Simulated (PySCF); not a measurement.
Cartesian coordinates in Å; atom numbers follow the order of the lines, from 1:
```xyz
12

Nb    0.0396   -0.0050   -0.9940
N     0.0000   -0.0024    0.7534
C     0.0170    0.0028    2.1698
H     0.6589   -0.8039    2.5663
H     0.4094    0.9576    2.5629
H    -0.9943   -0.1403    2.5919
O     1.8712    0.3404   -1.4645
H     2.1922    0.4042   -2.3702
O    -1.1116    1.3548   -1.6690
H    -1.6508    2.0286   -1.2472
O    -0.5406   -1.6994   -1.6444
H    -0.7755   -2.5203   -1.2042
```

Geometry: PBE0-D3(BJ)/def2-SVP; GIAO shifts from PySCF, gas phase, scalar relativity only through the core potential, averaged over equivalent atoms.

At PBE0/pcSseg-1 (def2-TZVP on Nb) (155 basis functions, 28 s wall time on 1 thread of an Arm Neoverse V1, shared host):
```json
{"atoms": "N2", "δ (ppm)": "373.8"}
{"atoms": "C3", "δ (ppm)": "51.0"}
{"atoms": "H8/H10/H12", "δ (ppm)": "5.77"}
{"atoms": "H4/H5/H6", "δ (ppm)": "3.49"}
{"atoms": "O7/O9/O11", "δ (ppm)": "223.4"}
```

Shifts are taken against calculated references (same method and geometry level): 15N (265.67 ppm) against NH3; TMS for 13C (184.41 ppm) and 1H (31.27 ppm); 17O (334.56 ppm) against H2O.

What do these become at wB97X-D/pcSseg-1 (def2-TZVP on Nb)?

Results:


| atoms | δ at wB97X-D/pcSseg-1 (def2-TZVP on Nb) | change |
| --- | --- | --- |
| N2 | 369.8 | -4.0 |
| C3 | 49.9 | -1.1 |
| H8/H10/H12 | 5.74 | -0.03 |
| H4/H5/H6 | 3.35 | -0.14 |
| O7/O9/O11 | 211.2 | -12.2 |

Scale: 15N (263.98 ppm) vs NH3; TMS for 13C (184.54 ppm) and 1H (31.38 ppm); 17O (333.19 ppm) against H2O (reference shieldings calculated alike).

The largest change is at O7/O9/O11 (oxygen bonded to Nb, H). Cost: 155 basis functions, 25 s wall time on 1 thread of an Arm Neoverse V1, shared host.

Nb is described by an effective core potential, so it has no shielding of its own here; spin–orbit effects on the atoms bonded to it, which can be large, are absent, and the values of these neighbours are rough. Experimental scales use liquid or dissolved standards, which lie at an offset from isolated NH3 (liquid NH3: subtract about 20 ppm) and H2O (liquid H2O: subtract about 36 ppm). Unscaled 15N shifts of sp2 nitrogen come out 20 to 40 ppm too high even then.
